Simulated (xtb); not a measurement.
hydrogen telluride (H$_{2}$Te), singlet, at a GFN2-xTB geometry. Base run: GFN1-xTB run with xtb.

Input for xtb:
```
$ xtb mol.xyz --gfn 1 --chrg 0 --uhf 0 --json

# file mol.xyz
3

Te    -0.00025927     0.04373338     0.00203842
H     -1.13139252    -1.14269398    -0.07705391
H      1.14487465    -1.13144164    -0.02894369
```

Each row names what was changed in the base input (with any setting that the change needs).

```json
[
 {"change": "base", "ΔE vs base (kcal/mol)": "0.000", "SCF cycles": "6", "dipole (D)": "0.01"},
 {"change": "charge = -1; multiplicity = 2", "ΔE vs base (kcal/mol)": "-25.29", "SCF cycles": "7", "dipole (D)": "-"},
 {"change": "charge = 1; multiplicity = 4", "ΔE vs base (kcal/mol)": "516.0", "SCF cycles": "7", "dipole (D)": "-"},
 {"change": "charge = 0; multiplicity = 5", "ΔE vs base (kcal/mol)": "337.9", "SCF cycles": "6", "dipole (D)": "2.51"},
 {"change": "charge = 0; multiplicity = 3", "ΔE vs base (kcal/mol)": "113.0", "SCF cycles": "7", "dipole (D)": "0.90"},
 {"change": "charge = 2; multiplicity = 1", "ΔE vs base (kcal/mol)": "917.3", "SCF cycles": "7", "dipole (D)": "-"},
 {"change": "charge = 1; multiplicity = 2", "ΔE vs base (kcal/mol)": "337.8", "SCF cycles": "5", "dipole (D)": "-"}
]
```

All states are at the same geometry, so the differences are vertical. In GFN-xTB differences between charges lack an empirical shift and aren't ionisation energies, and spin states lack spin polarisation.
